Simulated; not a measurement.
# A barrier at the coupled-cluster level

Start structure (CH₅F₂Si, doublet), relaxed at PBE0-D4/def2-TZVP:

```
9
angstrom
H -1.6632 0.1059 -0.2962
C -1.2788 -0.0488 -1.3081
F -0.2393 -0.9141 -1.2484
F -0.8284 1.1298 -1.7898
Si 1.1927 -0.0568 1.6816
H -2.0277 -0.4497 -1.9963
H 1.2244 1.0916 0.7402
H 1.6379 0.3492 3.0409
H 1.9825 -1.2072 1.1759
```

The step: CH₂F₂ ([F][CH2][F]) + SiH₃ → CHF₂ ([F][CH][F]) + SiH₄; bonds formed: H1–Si5; bonds broken: H1–C2. Computed with an electronic-structure code (basis: def2-TZVPP and def2-QZVPP); correlated methods freeze the cores; orbitals are unrestricted. Extrapolation: Hartree–Fock as exp(−7.88 √X), correlation as X^−2.97. Energies below are by CCSD(T) at an estimated basis limit (MP2 extrapolated from triple and quadruple zeta, plus CCSD(T) − MP2 in triple zeta).

(1) What are the electronic barrier and the energy of the step, from the start structure to the end structure? (An estimate is asked for; the value comes from the calculation.)

No T1 diagnostic of these runs exceeds 0.016. ⟨S²⟩ of the unrestricted Hartree–Fock references: 0.75 to 0.78 (a pure state has 0.75).

Answers

(1) Computed: Barrier 1.003 eV; step energy 0.544 eV (uphill); reverse barrier, their difference, 0.459 eV. Barrier and step energy count from the start structure, the reverse barrier from the end structure.

The saddle point: One imaginary mode of 1065i cm⁻¹.
```csv
pair,start (Å),saddle (Å),end (Å)
H1–Si5,3.48,1.63,1.48
H1–C2,1.09,1.57,3.36
```

Zero-point energy (harmonic, PBE0-D4): ZPE is 1.495 eV at the start and 1.326 eV at the saddle, so the barrier goes from 1.003 to 0.835 eV.

Radical steps of this kind take place in plasma deposition and etching.

Labels in which every atom is bracketed show which atoms are joined, not bond orders.

For scale, one of the runs: CCSD(T)/def2-TZVPP, 205 basis functions, launched by `dft run in.yaml --threads 8 --pin off --events-out ev --progress --plain --max-ram 19148MiB`. Hardware: 8 CPU threads of an Intel Xeon 6975P-C, shared host. Wall time 32 s; peak host memory 7.8 GiB.
